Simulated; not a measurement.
Trial structure: AlH2(SiH3), start shape: T-shaped, trans H/Si.

```xyz
7

Al    -0.2230     0.0000    -1.3502
Si    -0.2230     0.0000     1.0323
H     -1.6181     0.0000     1.5264
H      0.4746    -1.2082     1.5264
H      0.4746     1.2082     1.5264
H     -0.2230     0.0000    -2.9111
H      1.3380     0.0000    -1.3502
```
Charge 0, spin multiplicity 1.

**Question.** Where does a relaxation with PBE-D3(BJ)/def2-TZVP, restricted take it?

**Answer.** After 9 energy evaluations the energy has fallen by 23.2 kcal/mol and the intended bonds are there, in a shape that is trigonal planar. The end point (Cs): very flat minimum (lowest mode 9 cm⁻¹; its symmetry is not resolved).

Final geometry:
```xyz
7

Al     0.3158     0.0000    -1.3774
Si    -0.2632     0.0000     1.0160
H     -1.7375     0.0000     1.2850
H      0.3187    -1.2035     1.7004
H      0.3187     1.2035     1.7004
H     -0.8077     0.0000    -2.5149
H      1.8555     0.0000    -1.8096
```

Bonds are judged by distance (1.2 times the sum of covalent radii, 1.32 for bridging hydrogen, 1.5 where pieces are held stiffly; atoms across a flat four-ring of two O, N, S or halogen bridges, and doubly bridged s-block atoms, are not joined).
